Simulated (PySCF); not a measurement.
Computed data sheet: GeH2Me(NMeEt), `[H][Ge]([H])([CH3])[N](C)CC`

GeH2Me(NMeEt), C₄H₁₃GeN.
Bonds: Ge1–C4, Ge1–N8, N8–C9, N8–C10, C10–C11. Hydrogens: H2, H3 on Ge1; H5, H6, H7 on C4; H12, H13, H14 on C9; H15, H16 on C10; H17, H18, H19 on C11.

From PBE0-D3(BJ)/def2-SVP geometry optimisation, gas phase (PySCF):

```
Point group                  : C1
Rotational constants A, B, C : 4.159, 1.420, 1.181 GHz
```

**B3LYP/def2-SVPD ground state and vertical TDDFT (core frozen in the response) (PySCF)**

```
Dipole moment                                                     : 0.43 D
HOMO energy                                                       : -5.79 eV
LUMO energy                                                       : 0.27 eV
HOMO–LUMO gap                                                     : 6.06 eV
Lowest singlet excitation                                         : 5.21 eV (238 nm, f = 0.020)
Strongest line among the 15 lowest singlet transitions            : S6 at 6.45 eV (192 nm, f = 0.041)
Lowest triplet excitation (Tamm–Dancoff)                          : 5.14 eV
Static isotropic polarisability                                   : 91.7 au
Electronic spatial extent ⟨r²⟩ about the centre of nuclear charge : 1095 bohr²
```

B3LYP/pcSseg-1 (pcSseg-2 on Ge) ground state and GIAO shieldings, non-relativistic (PySCF):

```
13C chemical shifts (computed TMS as zero) by class         : 54.4 (C10), 37.3 (C9), 13.7 (C11), -3.7 (C4) ppm
1H chemical shifts (computed TMS as zero) by class          : 4.74 (H2/H3), 2.94 (H15/H16), 2.56 (H12/H13/H14), 0.98 (H17/H18/H19), 0.45 (H5/H6/H7) ppm
Isotropic shieldings of nuclei other than C and H, by class : 224 (N8), 1353 (Ge1) ppm
```

PBE/pcJ-1 Ge:pcSseg-1 indirect spin-spin coupling, non-relativistic, gas phase; spin–dipole term left out for some pairs (PySCF):

```
Largest of the computed one-bond spin–spin couplings (means over like bonds) : 13C–1H +125.7 (C10–H15 and 1 like it), 13C–1H +125.5 (C9–H12 and 2 like it), 13C–1H +124.4 (C4–H5 and 2 like it), 13C–1H +119.9 (C11–H17 and 2 like it), 13C–13C +30.9 (C10–C11), 15N–13C -4.7 (N8–C9), 15N–13C -4.3 (N8–C10) Hz
```

**delta-SCF UKS SCAN, pcX-2 on the ionised atom, pcseg-1 elsewhere, spin-free X2C (PySCF)**

```
Core binding energies : C1s 290.1 (C4), C1s 290.3 (C11), C1s 291.1 (C10), C1s 291.2 (C9), N1s 403.7 (N8) eV
```

Monoisotopic mass (most abundant isotopes): 149.0260 u.

The vertical singlet–triplet gap S1 − T1 is 0.07 eV (TDDFT singlet less Tamm–Dancoff triplet; S1: HOMO→LUMO, weight 0.92; T1: HOMO→LUMO, weight 0.97). The largest Löwdin shares of the HOMO are 0.55 on N8, 0.09 on C9, 0.07 on C10 and 0.07 on Ge1. No computed singlet falls in the visible range (750 to 380 nm, 1.65 to 3.26 eV); S1 lies 1.95 eV above its blue end. The dipole matches unit charges of opposite sign 0.09 Å apart (1 e·Å = 4.8032 D). A dipole of 0.43 D is allowed in C1, and pure rotational transitions are dipole-allowed. The polarisability is 13.59 Å³ as a volume (1 au = 0.148185 Å³), or 1.21 au for each of the 76 electrons. The rotational constants make it an asymmetric top with κ = (2B − A − C)/(A − C) = -0.84, nearer the prolate limit (−1). With B = h/(8π²I), that is 505.379 GHz u Å² over I, the principal moments of inertia are 121.5, 355.8 and 428.0 u Å² (most abundant isotopes); the inertial defect Ic − Ia − Ib is -49.3 u Å² (zero for a rigid planar frame, negative otherwise).

 The calculation (core ionisation apart) is non-relativistic and has no spin–orbit coupling, an omission that weighs most on germanium. Atoms bound to Ge lack the heavy atom's spin–orbit term in their shielding, so their NMR values are less reliable. NMR classes are plain means over equivalent atoms (diastereotopic ones count apart unless rotation or inversion swaps them), as if these changed places fast; in this geometry the members of some classes differ.

For the spin–spin coupling job (PBE/pcJ-1 (pcSseg-1 on Ge)), time: 2.5 min of wall time; peak memory 1.4 GiB. Hardware: one thread, AMD EPYC (x86_64), shared host with 64 logical CPUs at a one-minute load of 58.

One conformer stands for the species.
